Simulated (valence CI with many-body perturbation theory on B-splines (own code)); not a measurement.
**Energy levels of Bh⁹²⁺**

Computed by relativistic CI+MBPT: five valence electrons over a frozen Dirac-Fock core [Ne], radial functions for each j: 11 s, 11 p, 10 d, 8 f, 5 g, 2 h, with the one-electron correlation potential Σ1, the two-electron term Σ2, the three-electron term Σ3, Breit, model QED; selected CI, second order for the rest, scaled by the run's own slope (own B-spline code, finite nucleus).

The last digits are not significant, and no measured levels were compared; by estimate large intervals hold to a few tenths of a per cent, small ones and those within an open d or f shell to about a per cent. Among the levels kept, up to 3900 cm⁻¹ of a level comes from second order outside the variational space, and about a tenth of that is noise between levels of different J, which matters for small intervals.

Levels 1 to 45 of 178, with energies above the lowest level, (3s^2 3p1/2^2 3p3/2) J=3/2. "Leading %" is the weight of the configuration and term that name the level; weights of strongly mixed levels are sums over their largest components and can fall short. In the jj column 3d3/2^4 stands for four electrons in 3d with j = 3/2. Lifetimes count E1, E2, E3, M1 and M2 decay at the calculated energies, and are blank where another channel may lead or the interval is too uncertain; long ones can be off by a factor of two.

```csv
No.,Configuration,Term,J,E (× 10³ cm⁻¹),Leading %,Second component,Lifetime,g,Leading jj
1,3s2 3p3,2P°,3/2,0.00,50,28 % 3s2 3p3 2D°,,1.308,3s^2 3p1/2^2 3p3/2 (100 %)
2,3s2 3p2 3d,2D,3/2,3004.0,44,32 % 3s2 3p2 3d 4F,32.6 ps,0.766,3s^2 3p1/2^2 3d3/2 (100 %)
3,3s2 3p2 3d,2D,5/2,6753.3,37,18 % 3s2 3p2 3d 4D,426 fs,1.173,3s^2 3p1/2^2 3d5/2 (100 %)
4,3s2 3p3,4S°,3/2,18396,55,44 % 3s2 3p3 2D°,9.94 ps,1.440,3s^2 3p1/2 3p3/2^2 (100 %)
5,3s2 3p3,2D°,5/2,18524,100,,15.1 ps,1.166,3s^2 3p1/2 3p3/2^2 (100 %)
6,3s2 3p3,2P°,1/2,18735,100,,15.8 ps,0.619,3s^2 3p1/2 3p3/2^2 (100 %)
7,3s 3p4,4P,5/2,21004,62,30 % 3s 3p4 2D,99.5 fs,1.410,3s 3p1/2^2 3p3/2^2 (92 %)
8,3s2 3p2 3d,4F,3/2,21246,25,20 % 3s2 3p2 3d 2P,123 fs,1.064,3s^2 3p1/2 3p3/2 3d3/2 (64 %)
9,3s2 3p2 3d,4F,5/2,21334,47,41 % 3s2 3p2 3d 2F,10.3 ps,0.957,3s^2 3p1/2 3p3/2 3d3/2 (97 %)
10,3s2 3p2 3d,4D,1/2,21352,42,25 % 3s 3p4 2S,110 fs,0.959,3s^2 3p1/2 3p3/2 3d3/2 (61 %)
11,3s2 3p2 3d,4D,1/2,21419,38,25 % 3s 3p4 2S,248 fs,1.155,3s^2 3p1/2 3p3/2 3d3/2 (62 %)
12,3s2 3p2 3d,2D,3/2,21435,23,22 % 3s2 3p2 3d 4D,85.7 fs,0.948,3s^2 3p1/2 3p3/2 3d3/2 (74 %)
13,3s2 3p2 3d,2G,7/2,21472,58,25 % 3s2 3p2 3d 2F,69.5 ps,0.983,3s^2 3p1/2 3p3/2 3d3/2 (100 %)
14,3s2 3p2 3d,2D,5/2,21926,37,24 % 3s2 3p2 3d 2F,9.28 fs,1.122,3s^2 3p1/2 3p3/2 3d3/2 (95 %)
15,3s2 3p2 3d,2P,1/2,22130,31,24 % 3s2 3p2 3d 4P,6.14 fs,1.666,3s^2 3p1/2 3p3/2 3d3/2 (77 %)
16,3s2 3p2 3d,2D,3/2,22197,22,21 % 3s 3p4 2P,4.07 fs,1.180,3s^2 3p1/2 3p3/2 3d3/2 (61 %)
17,3s 3p3 3d,4D°,5/2,23965,28,15 % 3s 3p3 3d 6D°,2.25 ps,1.209,3s 3p1/2^2 3p3/2 3d3/2 (97 %)
18,3s 3p3 3d,4D°,3/2,23984,29,17 % 3s 3p3 3d 6D°,457 fs,1.174,3s 3p1/2^2 3p3/2 3d3/2 (96 %)
19,3s 3p3 3d,4P°,1/2,24031,47,23 % 3s 3p3 3d 6D°,2.21 ps,2.207,3s 3p1/2^2 3p3/2 3d3/2 (99 %)
20,3s 3p3 3d,2F°,7/2,24114,28,21 % 3s 3p3 3d 4F°,3.35 ps,1.182,3s 3p1/2^2 3p3/2 3d3/2 (99 %)
21,3s 3p3 3d,2D°,3/2,24297,19,11 % 3s 3p3 3d 4D°,85.0 fs,1.011,3s 3p1/2^2 3p3/2 3d3/2 (79 %)
22,3s2 3p 3d2,4G°,5/2,24304,32,24 % 3s2 3p 3d2 2F°,178 fs,0.787,3s^2 3p1/2 3d3/2^2 (65 %)
23,3s 3p3 3d,4D°,1/2,24467,35,25 % 3s 3p3 3d 2P°,33.0 fs,0.532,3s 3p1/2^2 3p3/2 3d3/2 (77 %)
24,3s 3p3 3d,2F°,5/2,24669,20,16 % 3s2 3p 3d2 4G°,8.06 fs,0.865,3s 3p1/2^2 3p3/2 3d3/2 (67 %)
25,3s2 3p2 3d,4D,7/2,24907,48,36 % 3s2 3p2 3d 4F,15.4 ps,1.287,3s^2 3p1/2 3p3/2 3d5/2 (100 %)
26,3s2 3p2 3d,2G,9/2,25052,66,34 % 3s2 3p2 3d 4F,144 ps,1.156,3s^2 3p1/2 3p3/2 3d5/2 (100 %)
27,3s2 3p2 3d,2P,3/2,25089,48,22 % 3s2 3p2 3d 4P,508 fs,1.297,3s^2 3p1/2 3p3/2 3d5/2 (100 %)
28,3s2 3p2 3d,2F,5/2,25134,41,24 % 3s2 3p2 3d 2D,589 fs,1.081,3s^2 3p1/2 3p3/2 3d5/2 (100 %)
29,3s2 3p 3d2,2P°,1/2,25175,39,27 % 3s2 3p 3d2 4D°,6.38 fs,0.619,3s^2 3p1/2 3d3/2^2 (77 %)
30,3s2 3p 3d2,2D°,3/2,25260,33,24 % 3s2 3p 3d2 4F°,4.16 fs,0.805,3s^2 3p1/2 3d3/2^2 (76 %)
31,3s2 3p2 3d,4P,5/2,25320,42,38 % 3s2 3p2 3d 2D,214 fs,1.282,3s^2 3p1/2 3p3/2 3d5/2 (99 %)
32,3s2 3p2 3d,2F,7/2,25377,70,17 % 3s2 3p2 3d 4F,251 fs,1.120,3s^2 3p1/2 3p3/2 3d5/2 (100 %)
33,3s2 3p2 3d,2D,3/2,25497,59,23 % 3s2 3p2 3d 2P,354 fs,0.922,3s^2 3p1/2 3p3/2 3d5/2 (100 %)
34,3s2 3p2 3d,2P,1/2,25524,54,39 % 3s2 3p2 3d 2S,282 fs,1.213,3s^2 3p1/2 3p3/2 3d5/2 (99 %)
35,3s 3p2 3d2,4F,3/2,27064,44,22 % 3s 3p2 3d2 6G,4.87 ps,0.501,3s 3p1/2^2 3d3/2^2 (100 %)
36,3s 3p2 3d2,4F,5/2,27202,21,11 % 3s 3p2 3d2 2F,3.23 ps,1.016,3s 3p1/2^2 3d3/2^2 (99 %)
37,3s 3p2 3d2,4P,1/2,27493,42,18 % 3s 3p2 3d2 2P,4.06 ps,2.055,3s 3p1/2^2 3d3/2^2 (99 %)
38,3s 3p3 3d,4F°,9/2,27506,52,24 % 3s 3p3 3d 6D°,9.13 ps,1.307,3s 3p1/2^2 3p3/2 3d5/2 (99 %)
39,3s 3p3 3d,2D°,5/2,27747,29,21 % 3s 3p3 3d 4D°,110 fs,1.335,3s 3p1/2^2 3p3/2 3d5/2 (96 %)
40,3s 3p3 3d,4D°,7/2,27835,33,18 % 3s 3p3 3d 2F°,263 fs,1.254,3s 3p1/2^2 3p3/2 3d5/2 (94 %)
41,3s 3p3 3d,2D°,3/2,27897,35,15 % 3s 3p3 3d 4D°,137 fs,1.095,3s 3p1/2^2 3p3/2 3d5/2 (92 %)
42,3s 3p3 3d,2F°,7/2,27986,24,16 % 3s 3p3 3d 4D°,39.4 fs,1.141,3s 3p1/2^2 3p3/2 3d5/2 (74 %)
43,3s2 3p 3d2,4F°,5/2,28092,26,16 % 3s2 3p 3d2 4D°,274 fs,1.074,3s^2 3p1/2 3d3/2 3d5/2 (76 %)
44,3s2 3p 3d2,4G°,7/2,28107,44,14 % 3s2 3p 3d2 2G°,174 fs,1.023,3s^2 3p1/2 3d3/2 3d5/2 (89 %)
45,3s 3p3 3d,2P°,1/2,28175,31,18 % 3s 3p3 3d 4D°,344 fs,0.955,3s 3p1/2^2 3p3/2 3d5/2 (78 %)
```

The ionisation energy to 3s2 3p2 3P_0 of the next ion comes out as 14503 eV (NIST: 14500 ± 400 eV (theoretical)). All 178 levels together are meant to be complete up to 48455 × 10³ cm⁻¹.

Time and hardware: the calculation behind this took 2.5 min on one thread of Arm Neoverse V1. The host was shared with other jobs.
